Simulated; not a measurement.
Harmonic frequencies (cm⁻¹) at PBE0-D4/def2-TZVP from the program: 42, 108, 118, 218, 361, 485, 552, 600, 609, 723, 750, 838, 876, 902, 950, 988, 1231, 1771, 2269, 2286, 3577.

Each molecule was computed in one conformer, which needn't be the lowest.

**Question.** Which molecule is it?
A. `OCBCl`
B. `F[B]1[SiH2][O][Al]1[SH]`
C. `N=C(F)S[SiH2]F`
D. `S[CH2][Al]1[CH]=[CH]1`

**Answer.** C.

Wall-clock times of runs on species here: PBE0-D4/def2-TZVP vibrational analysis (4 runs), 96 s to 2.5 min each. They ran on 2 to 4 threads of various Arm Neoverse and Intel Xeon processors. Shared hosts; development build.
